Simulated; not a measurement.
Ideal-gas functions of C₂H₄AlBrO, SMILES `[Br][Al]1[CH2]O[CH2]1` at 600 K and 1 bar, from a frequency run at PBE0-D4/def2-TZVP.

Molar mass 150.94 g/mol, point group C2v (symmetry number 2), electronic degeneracy 1, moments of inertia 50.405, 504.724, 548.786 u Å². Harmonic wavenumbers (cm⁻¹, unscaled): 31, 123, 134, 260, 540, 564, 647, 674, 742, 903, 999, 1158, 1174, 1200, 1207, 1453, 1476, 3033, 3040, 3080, 3081.

Use S(trans) = R[1.5 ln M + 2.5 ln T − 1.1517]; rotational temperatures θ = 24.2544 K / I; S(rot) = R[ln(√π/σ · √(T³/θAθBθC)) + 1.5]; for each mode x = 1.438777 ν̃/T, S = R[x/(eˣ − 1) − ln(1 − e⁻ˣ)] and H = RT x/(eˣ − 1); 1 cm⁻¹ = 0.0119627 kJ/mol; R = 8.31446 J/(mol·K).

Task: By hand: the entropy, in J/(mol·K).

Result: Translation 186.0. Rotation: θ = 0.4812, 0.0481, 0.0442 K, giving 119.9. Vibration, mode by mode: 29.93, 18.50, 17.79, 12.38, 6.72, 6.41, 5.45, 5.17, 4.54, 3.35, 2.79, 2.07, 2.00, 1.91, 1.88, 1.18, 1.12, 0.05, 0.05, 0.04, 0.04, in all 123.4. Electronic 0.0. Sum 429.3 J/(mol·K).

Task: By hand: H − E and G − E in kJ/mol, counted from the electronic energy.

Result: Zero-point energy ½ × 25519 × 0.0119627 = 152.6; thermal vibration 34.9; translation, rotation and pV give 4 RT = 20.0. H − E = 207.5 kJ/mol, and G − E = 207.5 − 600 × 429.3/1000 = -50.1 kJ/mol.

Vibration gives 29 % of the entropy, 66.2 J/(mol·K) of it from the modes under 150 cm⁻¹: soft modes count most, and the harmonic formula is weakest for them.

Wall times of runs on this molecule (9 atoms): PBE0-D4/def2-TZVP relaxation, 36 s; PBE0-D4/def2-TZVP vibrational analysis, 67 s. They ran on 4 threads of Arm Neoverse V1 (where recorded). Some hosts were shared, so the times are rough. The program was a development build.
